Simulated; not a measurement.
**Telling isomers of C2H2F2Si apart by their spectra**

These gas-phase data were calculated for one isomer of C2H2F2Si at B3LYP-D3(BJ)/def2-SVP (harmonic, unscaled wavenumbers; equilibrium rotational constants with average atomic masses):

* rotational constants: 6.626, 3.913, 2.893 GHz
* all wavenumbers above 1500 cm⁻¹: 3191, 3174

Candidates:

(1) `C#C[SiH](F)F`, a singlet
(2) `C=C=[Si](F)F`, a singlet
(3) `F[Si]1(F)C=C1`, a singlet

Task: Which candidate do the data belong to? Where the bands don't settle it, estimate the moments of inertia from typical bond lengths.

Result: Candidate (3). No mode falls between 3300 and 3560 cm⁻¹, where the ≡C–H stretch of (1) would stand. The rotational constants decide the rest: (2) would give 7.641, 2.646, 2.025 GHz.

The same quantities for all candidates:

```tsv
	rotational constants (GHz)	wavenumbers above 1500 cm⁻¹	E above the lowest, B3LYP-D3(BJ)/def2-SVP (kcal/mol)
(1)	6.709, 2.864, 2.205	3453, 2331, 2164	0.0
(2)	7.641, 2.646, 2.025	3148, 3073, 1764	34.7
(3)	6.626, 3.913, 2.893	3191, 3174	9.7
```

Harmonic stretches to hydrogen usually lie a few per cent above observed fundamentals. Programs: an electronic-structure code.

Timing: 6 timed runs behind this (inputs of 7 atoms) took 15 to 84 s of wall time each (median 53 s), on one thread of Arm Neoverse V1. Launch command: `dft run input.yaml --threads 1 --pin off --max-ram 2610MiB --events-out events.jsonl --progress --plain --runs-dir runs`. The hosts were shared, and the program was a development build.
